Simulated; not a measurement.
Results of a calculation; reference values are marked as such.
Rf, configuration [Rn] 5f14 6d2 7s2.

Code: a radial shooting solver on a logarithmic mesh with Libxc functionals. Model: scalar-relativistic Kohn-Sham, PBE, spin-polarised, spherical densities, finite nucleus; open shells are filled with parallel spins first (spin-orbit coupling, left out, can overturn this in heavy ions); Fermi nuclear charge, rms radius 5.95 fm (estimated from 0.836 A^(1/3) + 0.57 fm).

Energy parts (hartree):
part                        energy
total                  -38460.9068
kinetic                 48102.5388
electron-nucleus      -100003.7166
Hartree                 14032.8824
exchange-correlation     -592.6113

Orbitals (lengths in bohr, moments of r in powers of bohr; <r^-3> diverges for s and p1/2; r(max) is where P^2 peaks):
| orbital | occ. | eigenvalue (hartree) | <r^-3> | r(max) | <1/r> | <r> |
|---|---|---|---|---|---|---|
| 1s down | 1 | -5793.353 | - | 0.006353 | 156.3 | 0.01124 |
| 1s up | 1 | -5793.353 | - | 0.006353 | 156.3 | 0.01124 |
| 2s up | 1 | -1138.457 | - | 0.03947 | 36.92 | 0.04712 |
| 2s down | 1 | -1138.456 | - | 0.03947 | 36.93 | 0.04712 |
| 2p up | 3 | -897.1208 | 81660 | 0.03521 | 28.35 | 0.04576 |
| 2p down | 3 | -897.1200 | 81660 | 0.03521 | 28.35 | 0.04576 |
| 3s up | 1 | -298.3301 | - | 0.1129 | 13.40 | 0.1222 |
| 3s down | 1 | -298.3300 | - | 0.1129 | 13.40 | 0.1222 |
| 3p up | 3 | -233.1080 | 20810 | 0.1190 | 11.05 | 0.1295 |
| 3p down | 3 | -233.1080 | 20810 | 0.1190 | 11.05 | 0.1295 |
| 3d up | 5 | -187.0259 | 2028 | 0.09804 | 10.07 | 0.1187 |
| 3d down | 5 | -187.0255 | 2028 | 0.09804 | 10.07 | 0.1187 |
| 4s up | 1 | -81.29124 | - | 0.2503 | 5.874 | 0.2615 |
| 4s down | 1 | -81.29066 | - | 0.2503 | 5.874 | 0.2615 |
| 4p up | 3 | -60.10518 | 5831 | 0.2739 | 4.963 | 0.2876 |
| 4p down | 3 | -60.10466 | 5831 | 0.2739 | 4.963 | 0.2876 |
| 4d up | 5 | -42.53942 | 529.8 | 0.2764 | 4.467 | 0.2969 |
| 4d down | 5 | -42.53877 | 529.8 | 0.2764 | 4.467 | 0.2969 |
| 4f up | 7 | -25.24253 | 123.3 | 0.2350 | 4.123 | 0.2850 |
| 4f down | 7 | -25.24198 | 123.3 | 0.2350 | 4.123 | 0.2850 |
| 5s up | 1 | -19.23852 | - | 0.5051 | 2.743 | 0.5253 |
| 5s down | 1 | -19.23714 | - | 0.5051 | 2.743 | 0.5253 |
| 5p up | 3 | -12.36098 | 1557 | 0.5695 | 2.302 | 0.5997 |
| 5p down | 3 | -12.35998 | 1557 | 0.5695 | 2.302 | 0.5998 |
| 5d up | 5 | -6.22454 | 120.4 | 0.6317 | 1.942 | 0.6881 |
| 5d down | 5 | -6.22367 | 120.4 | 0.6317 | 1.943 | 0.6880 |
| 6s up | 1 | -2.83472 | - | 1.046 | 1.170 | 1.143 |
| 6s down | 1 | -2.82427 | - | 1.045 | 1.173 | 1.140 |
| 6p up | 3 | -1.23441 | 237.4 | 1.284 | 0.8849 | 1.464 |
| 6p down | 3 | -1.21099 | 241.3 | 1.280 | 0.8905 | 1.456 |
| 5f up | 7 | -0.64103 | 16.28 | 0.7415 | 1.404 | 0.9443 |
| 5f down | 7 | -0.63509 | 16.39 | 0.7411 | 1.409 | 0.9391 |
| 7s up | 1 | -0.22753 | - | 2.754 | 0.3852 | 3.251 |
| 7s down | 1 | -0.19260 | - | 2.778 | 0.3764 | 3.333 |
| 6d up | 2 | -0.09206 | 5.714 | 1.958 | 0.4708 | 2.799 |
| 6d down | 0 | -0.05674 | 5.518 | 1.947 | 0.4586 | 2.937 |

The highest occupied level is 6d up at -2.505 eV. Summed over all electrons, <r^2> = 88.10 bohr^2, which gives a Langevin (diamagnetic) susceptibility term of -69.8 x 10^-6 cm^3/mol.

Timing: the run behind this took 0.27 s on one thread (processor not recorded).
